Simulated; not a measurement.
`COC([SiH3])=S` and `[SiH3][C](=S)[GeH3]` differ in one atom or group.

PBE0-D4/def2-TZVP geometries, multiplicity 1.

Scalar relativity is left out up to krypton.

| property | `COC([SiH3])=S` |
| --- | --- |
| HOMO energy (B3LYP/def2-TZVPP) / eV | -6.31 |
| size of the dipole moment (ωB97M-V/def2-TZVPP) / D | 3.66 |
| HOMO–LUMO gap (ωB97M-V/def2-TZVPP) / eV | 8.77 |
| size of the dipole moment (B3LYP/def2-TZVPP) / D | 3.62 |
| HOMO energy (PBE0/def2-TZVPP) / eV | -6.55 |
| LUMO energy (PBE/def2-TZVPP) / eV | -2.89 |

(1) What does the change do to each property? (Estimate.)

Results:

(1) The calculation gave: 
```csv
property,`[SiH3][C](=S)[GeH3]`,shift
HOMO energy (B3LYP/def2-TZVPP) / eV,-6.08,0.23
size of the dipole moment (ωB97M-V/def2-TZVPP) / D,1.32,-2.34
HOMO–LUMO gap (ωB97M-V/def2-TZVPP) / eV,7.45,-1.32
size of the dipole moment (B3LYP/def2-TZVPP) / D,1.29,-2.33
HOMO energy (PBE0/def2-TZVPP) / eV,-6.29,0.26
LUMO energy (PBE/def2-TZVPP) / eV,-3.97,-1.08
```

With PBE0 the HOMO rises by 0.26 eV and the LUMO falls by 1.06 eV, so the gap narrows by about 1.32 eV. PBE moves the HOMO by 0.23 eV and ωB97M-V by 0.29 eV. Dipoles are sizes alone; their direction can turn.

B3LYP here is the variant with VWN-RPA as its local correlation; programs differ in this.

Positive LUMOs are unbound, so they and the gaps depend on the basis.

Wall-clock times of runs on species here (10 to 11 atoms): PBE0-D4/def2-TZVPP single point (2 runs), 3 to 4 s each; B97M-V/def2-TZVPP single point, 10 s; PBE0-D4/def2-TZVP relaxation (2 runs), 22 to 23 s each; PBE0-D4/def2-TZVP vibrational analysis, 2.5 min. They ran on 4 threads of Arm Neoverse V1 (where recorded). Some hosts were shared, so the times are rough. The program was a development build.
